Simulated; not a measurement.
The numbers below are computed, except where a source is named.
Coulomb parameter of the 4d shell of the palladium ion Pd3+ in the model configuration [Kr] 4d6 5s1, as a second difference U = [E(n + 0.5) + E(n - 0.5) - 2 E(n)] / (0.5)^2 with all orbitals relaxed. "Bare": the charge of the atom changes with n. "Screened": the 5s shell takes up the change at fixed total charge, which measures U(4d,4d) + U(5s,5s) - 2 U(4d,5s). Level of theory: scalar-relativistic Kohn-Sham, SCAN, spin-unpolarised, spherical densities, finite nucleus; meta-GGA in the generalised Kohn-Sham scheme; Fermi nuclear charge, rms radius 4.5318 fm (a radial shooting solver on a logarithmic mesh with Libxc functionals). Estimate both.

Answer. U(bare) = 15.201 eV, U(screened by 5s) = 1.741 eV, against the Slater integral F0(4d,4d) = 19.389 eV with frozen orbitals.

Cost: 5 timed runs behind this needed 0.15 to 0.16 s of wall time each (median 0.16 s), on one thread (processor not recorded).
